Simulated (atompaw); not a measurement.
**F: PAW (atompaw) pseudisation with LDA (PW92), scalar-relativistic reference atom.**

F (Z = 9), PAW, made with atompaw 4.2.0.5 (LDA (PW92), scalar-relativistic). Core [He], reference 2s2 2p5. Waves: 2s (bound): rc 0.95 bohr; 2s channel at -1.75 Ry: rc 0.95 bohr; 2p (bound): rc 0.95 bohr; 2p channel at 1.3 Ry: rc 0.95 bohr. Local part: bessel scheme, radius 0.85 bohr. Core correction: smooth core density matched at 0.95 bohr. Augmentation charge: gaussian compensation charge, radius 0.80 bohr; PAW radius 0.95 bohr; waves and projectors: custom polynom2 7 10 vanderbiltortho.

Calculated quality:

```json
{
 "Lowest eigenvalue of the overlap operator": "0.67 (s channel)",
 "Overlap eigenvalues printed by atompaw (projector basis)": "0.696, 1.04, 1.05e+04, 1.44e+06",
 "Share of each valence orbital outside the PAW sphere": "2s 48 %, 2p 51 %"
}
```

A Bessel basis up to 400 Ry misses an occupied level by 0.04 Ry, so cutoffs and ghosts were not judged.

Generation and tests took about 1.3 s on one core of a shared server CPU.
